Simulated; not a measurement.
Removal energies from the protactinium ion Pa8+, [Hg] 6p(1/2: 2, 3/2: 1), by Delta-SCF beside the eigenvalue of the level emptied. All-electron calculation, Dirac Kohn-Sham, relativistic LDA (MacDonald-Vosko exchange, VWN5 correlation), spin-unpolarised, spherical densities, finite nucleus; Fermi nuclear charge, rms radius of each element as measured or else 0.836 A^(1/3) + 0.57 fm. Program: a radial shooting solver on a logarithmic mesh with Libxc functionals. Sub-shells are occupied by j as written (lower j first in brackets).

removed from                                  final configuration  Delta-SCF (eV)  -eigenvalue (eV)
6p3/2                                     [Hg] 6p(1/2: 2, 3/2: 0)          112.89            106.15
6p1/2                                     [Hg] 6p(1/2: 1, 3/2: 1)          125.08            117.72
6s1/2                       [Xe] 4f14 5d10 6s1 6p(1/2: 2, 3/2: 1)          144.93            137.05
5d5/2         [Xe] 4f14 5d(3/2: 4, 5/2: 5) 6s2 6p(1/2: 2, 3/2: 1)          200.83            189.55

Timing: 5 timed runs behind this took 0.22 s of wall time each, on one thread (processor not recorded).
